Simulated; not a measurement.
Program: an electronic-structure code. Geometries: PBE0-D4/def2-TZVP. ΔE: electronic, gas phase. CCSD(T)/CBS is the MP2 limit (def2-TZVPP, def2-QZVPP) plus CCSD(T) − MP2 in def2-TZVPP, frozen cores. DFT in def2-TZVPP. Elements past krypton have def2 core potentials. For Sn outer-core shells are correlated without core-valence functions, which leaves a few kJ/mol of doubt a bond. One conformer a species, not always the lowest.

Consider the redistribution: `C[O][Sn][Cl]` + `CC1=CC(C)=[O+][B-](O)(F)O1` → `CC1=CC(C)=[O+][Sn-]([Cl])[O]1` + `COB(O)F`.

`C[O][Sn][Cl]`:

Z-matrix (Å, degrees):
```
C
O 1 1.405
H 1 1.095 2 109.5
H 1 1.095 2 112.6 3 120.9
H 1 1.095 2 109.5 3 -118.3
Sn 2 1.958 1 131.7 3 -121.3
Cl 6 2.388 2 98.6 1 0.0
```

`CC1=CC(C)=[O+][B-](O)(F)O1`:

```xyz
18

C     1.801   -1.984   -0.133
C     0.766   -0.946    0.109
C     0.717    0.239   -0.614
C    -0.388    1.065   -0.456
C    -0.628    2.249   -1.322
O    -1.286    0.833    0.423
B    -1.050   -0.162    1.569
O    -2.244   -0.724    2.008
F    -0.366    0.505    2.545
O    -0.103   -1.229    1.002
H     1.314   -2.941   -0.334
H     2.391   -2.111    0.778
H     2.458   -1.723   -0.960
H     1.458    0.453   -1.369
H     0.122    2.343   -2.104
H    -1.623    2.177   -1.767
H    -0.621    3.147   -0.699
H    -2.719   -1.191    1.322
```

`CC1=CC(C)=[O+][Sn-]([Cl])[O]1`:

```xyz
16

C    -2.481    0.324    0.646
C    -1.098    0.611    0.157
C    -0.087   -0.328    0.362
C     1.256   -0.167    0.020
C     2.239   -1.235    0.374
O     1.751    0.841   -0.580
Sn    0.680    2.347   -1.655
Cl    0.058    0.771   -3.363
O    -0.957    1.736   -0.421
H    -3.149    0.265   -0.217
H    -2.826    1.158    1.262
H    -2.540   -0.603    1.213
H    -0.360   -1.243    0.868
H     1.794   -2.034    0.964
H     2.646   -1.651   -0.552
H     3.073   -0.791    0.920
```

`COB(O)F`:

```xyz
9

C     0.836   -0.748   -0.774
O    -0.460   -0.754   -0.208
B    -0.918    0.261    0.545
O    -0.173    1.367    0.819
F    -2.158    0.154    1.033
H     1.389   -1.610   -0.396
H     1.380    0.166   -0.530
H     0.745   -0.837   -1.858
H    -0.640    2.000    1.369
```

CCSD(T)/CBS gives -0.89 eV.

**Question.** Another level gave -0.77 eV. Which?
A. HF/def2-TZVPP
B. PBE-D4/def2-TZVPP
C. r2SCANh/def2-TZVPP
D. SCS-MP2/def2-TZVPP

**Answer.** B. PBE-D4 -0.77, r2SCANh -0.81, SCS-MP2/def2-TZVPP -0.87, HF/def2-TZVPP -1.05 eV.

Largest T1 diagnostic among the species: 0.017.

In def2-TZVPP, CCSD(T) changes the Hartree–Fock value by +0.22 eV (the triples alone add +0.03 eV) and MP2 changes it by +0.20 eV. Leaving LDA and LC-ωPBE aside and taking each functional with its dispersion term where it has one, the values, not all of them listed here, spread over 0.20 eV, from BHLYP-D4 to PBE-D4. LDA lies +0.11 eV from PBE without D4.

CCSD(T)/CBS has its own doubt, a few kJ/mol and more with outer-core shells, so smaller differences from it don't rank the levels.

Wall-clock times of runs on species here (7 to 18 atoms): LC-wPBE/def2-TZVPP single point (3 runs), 1.9 to 10 s each on 4 to 5 threads, plus one NVIDIA H100 GPU for 2 of the runs; BHLYP-D4/def2-TZVPP single point (4 runs), 1.9 to 6.5 s each on 2 to 5 threads, plus one NVIDIA H100 GPU for 2 of the runs; PBE0-D4/def2-TZVPP single point (4 runs), 2 to 6 s each on 2 to 5 threads, plus one NVIDIA H100 GPU for 2 of the runs; MP2/def2-QZVPP single point (4 runs), 6 to 39 s each on 2 to 5 threads, plus one NVIDIA H100 GPU for 2 of the runs; PBE0-D4/def2-TZVP relaxation (4 runs), 21 s to 1.8 min each on 2 to 5 threads, plus one NVIDIA H100 GPU for 2 of the runs; PBE0-D4/def2-TZVP vibrational analysis (2 runs), 77 s to 2.7 min each on 2 to 4 threads. They ran on AMD EPYC 7R13 or Intel Xeon Platinum 8259CL (where recorded). Some hosts and some GPUs were shared, so the times are rough. The program was a development build.
